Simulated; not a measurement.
Consider the ligand exchange at the Si–N bond: `C=C[SiH2]N` + `S[SiH](Cl)Cl` → `C=C[SiH2]S[SiH](Cl)Cl` + NH₃.

Program: an electronic-structure code. Geometries: PBE0-D4/def2-TZVP. ΔE: electronic, gas phase. CBS: MP2 limit from def2 TZ/QZ plus the TZ coupled-cluster correction, frozen cores. This one scheme is used for every species. Functionals use def2-TZVPP. One conformer a species, not always the lowest.

```json
{"level": "PBE-D4", "ΔE (kcal/mol)": "-8.4", "difference from CCSD(T)/CBS": "-1.7"}
{"level": "ωB97X-V", "ΔE (kcal/mol)": "-5.8", "difference from CCSD(T)/CBS": "0.9"}
{"level": "B2PLYP", "ΔE (kcal/mol)": "-4.0", "difference from CCSD(T)/CBS": "2.7"}
{"level": "PBE0", "ΔE (kcal/mol)": "-5.2", "difference from CCSD(T)/CBS": "1.5"}
{"level": "MP2/def2-TZVPP", "ΔE (kcal/mol)": "-7.6", "difference from CCSD(T)/CBS": "-0.9"}
{"level": "CCSD(T)/def2-TZVPP", "ΔE (kcal/mol)": "-6.0", "difference from CCSD(T)/CBS": "0.7"}
{"level": "HF/def2-QZVPP", "ΔE (kcal/mol)": "-0.1", "difference from CCSD(T)/CBS": "6.6"}
{"level": "MP2/def2-QZVPP", "ΔE (kcal/mol)": "-8.0", "difference from CCSD(T)/CBS": "-1.3"}
{"level": "HF/CBS(def2)", "ΔE (kcal/mol)": "-0.1", "difference from CCSD(T)/CBS": "6.6"}
{"level": "CCSD/CBS(def2)", "ΔE (kcal/mol)": "-5.4", "difference from CCSD(T)/CBS": "1.3"}
{"level": "CCSD(T)/CBS", "ΔE (kcal/mol)": "-6.7", "difference from CCSD(T)/CBS": "0"}
```

Largest T1 diagnostic among the species: 0.011.

In def2-TZVPP, CCSD(T) changes the Hartree–Fock value by −5.6 kcal/mol (the triples alone add −1.3 kcal/mol) and MP2 changes it by −7.3 kcal/mol. The D4 term adds −4.7 kcal/mol with B3LYP and −2.8 kcal/mol with PBE0; it sums over pairs of atoms, weighted by their polarisabilities, and B3LYP, whose exchange is more repulsive, gets the larger term.

B3LYP here is the variant with VWN-RPA as its local correlation; programs differ in this.

CCSD(T)/CBS has its own doubt, a few kJ/mol and more with outer-core shells, so smaller differences from it don't rank the levels.

Wall-clock times of runs on species here (4 to 13 atoms): PBE-D4/def2-TZVPP single point (4 runs), 1.1 to 6 s each on 2 threads, plus one NVIDIA H100 GPU for one of the runs; wB97X-V/def2-TZVPP single point (4 runs), 1.9 to 18 s each on 2 threads, plus one NVIDIA H100 GPU for one of the runs; PBE0-D4/def2-TZVP relaxation (4 runs), 2.4 to 64 s each on 2 threads, plus one NVIDIA H100 GPU for one of the runs; PBE0-D4/def2-TZVP vibrational analysis (3 runs), 7.5 s to 5.3 min each on 2 threads. The processor was AMD EPYC 7R13 (where recorded). Some hosts and some GPUs were shared, so the times are rough. The program was a development build.
